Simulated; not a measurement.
The numbers below are computed, except where a source is named.
Ba XXIII, configuration [Ar] 3d10 4s1.75 4p4 4f0.25 (fractional occupations, a model configuration). Level of theory: scalar-relativistic Kohn-Sham, SCAN, spin-polarised, spherical densities, finite nucleus; open shells are filled with parallel spins first (spin-orbit coupling, left out, can overturn this in heavy ions); meta-GGA in the generalised Kohn-Sham scheme; Fermi nuclear charge, rms radius 4.8378 fm (a radial shooting solver on a logarithmic mesh with Libxc functionals).

Normalised radial functions P(r) = r R(r), r in bohr:

```
   r/bohr * 4p down (the largest magnitude, 1.41, reaches the edge; | marks zero)
 0.002709                             *
 0.003946                             *
 0.005701                             |*
 0.008237                             |*
   0.0119                             | *
   0.0172                             |   *
  0.02484                             |      *
   0.0359                             |         *
  0.05228                             |           *
  0.07554                             |        *
   0.1091                             |*
   0.1577                 *           |
   0.2278            *                |
   0.3292                           * |
   0.4756                             |                     *
   0.6927                             |                          *
    1.001                             |           *
    1.446                             | *
    2.089                             *
```

4p down: eigenvalue -702.81 eV, 2 radial nodes at r = 0.112, 0.338 bohr, <r> = 0.634 bohr, 90 % of the charge inside 0.905 bohr.

Run time: the calculation behind this needed 0.3 s of wall time on one thread of Arm Neoverse N1. The host was shared with other jobs.
